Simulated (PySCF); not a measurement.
## Trend along the halogens: MCs molecules

MP2 with double-zeta basis sets in PySCF, for the lowest determinant that a PBE0 search found; no spin–orbit coupling. De refers to high-spin ground-configuration atoms.

```tsv
M	basis	reference, frozen orbitals	state (unpaired electrons)	Re (Å)	ωe (cm⁻¹)	De (eV)
F	def2-SVP	RHF, 1	singlet (closed shell)	2.424	367	4.48
Cl	def2-SVPD	RHF, 5	singlet (closed shell)	3.049	200	4.35
Br	def2-SVP	RHF, 9	singlet (closed shell)	3.168	154	3.75
I	def2-SVP	RHF, 4	singlet (closed shell)	3.430	118	3.29
At	def2-SVP	RHF, 4	singlet (closed shell)	3.524	100	3.10
```

Task: By what factor does the harmonic wavenumber vary along the series?

Result: At MP2 it runs from 100 cm⁻¹ (CsAt) to 367 cm⁻¹ (CsF), a factor of 3.67.

The rows differ in basis set, which adds steps of its own.

Down a group the atoms grow and get heavier, so bonds lengthen and wavenumbers fall; this series shows no clear exception.

Correlated steps freeze the inner cores (1 to 9 orbitals); shallow outer-core shells are correlated. Correlated levels converge slowly with the basis: in double zeta they bind strong bonds too weakly, by up to about 1 eV, and carry superposition errors of some tenths. Spin–orbit coupling is left out, which matters for elements this heavy, above all for dissociation energies. Where the molecule has an RHF reference, its open-shell atoms are computed with UHF.
